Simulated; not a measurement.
Program: an electronic-structure code. Geometries: PBE0-D4/def2-TZVP. ΔE: electronic, gas phase. CBS: MP2 limit from def2 TZ/QZ plus the TZ coupled-cluster correction, frozen cores. This one scheme is used for every species. Functionals use def2-TZVPP. B3LYP here is the variant with VWN-RPA as its local correlation; programs differ in this. Each species was taken in one conformer, which may not be the lowest.

`BCCO` + propane → `CC(C)CCO` + BH₃  (formal exchange of groups at a C–B bond)

CCSD(T)/CBS gives +39.8 kJ/mol.

(1) Another level gave +46.7 kJ/mol. Which?
A. LC-ωPBE/def2-TZVPP
B. PBE/def2-TZVPP
C. RPA@PBE/def2-TZVPP
D. B3LYP-D4/def2-TZVPP

Largest T1 diagnostic among the species: 0.010.

Answers

(1) D. B3LYP-D4 46.7, PBE 59.2, LC-ωPBE 52.1, RPA@PBE/def2-TZVPP 32.4 kJ/mol.

Leaving LDA and LC-ωPBE aside and taking each functional with its dispersion term where it has one, the values, not all of them listed here, spread over 9.9 kJ/mol, from ωB97X-V to PBE-D4. LDA lies −7.9 kJ/mol from PBE without D4. The D4 term adds −10.7 kJ/mol with B3LYP and −6.3 kJ/mol with PBE0; it sums over pairs of atoms, weighted by their polarisabilities, and B3LYP, whose exchange is more repulsive, gets the larger term. In def2-TZVPP, CCSD(T) changes the Hartree–Fock value by −10.5 kJ/mol (the triples alone add −1.9 kJ/mol) and MP2 changes it by −12.5 kJ/mol.

CCSD(T)/CBS has its own doubt, a few kJ/mol and more with outer-core shells, so smaller differences from it don't rank the levels.

Wall-clock times of runs on species here (4 to 18 atoms): PBE0-D4/def2-TZVPP single point (4 runs), 0.45 to 2.9 s each on 2 threads, plus one NVIDIA H100 GPU for one of the runs; PBE0-D4/def2-TZVP vibrational analysis (3 runs), 3.5 s to 1.7 min each on 2 threads. They ran on AMD EPYC 7R13 or Intel Xeon 6975P-C (where recorded). Some hosts and some GPUs were shared with other jobs. The program was a development build.
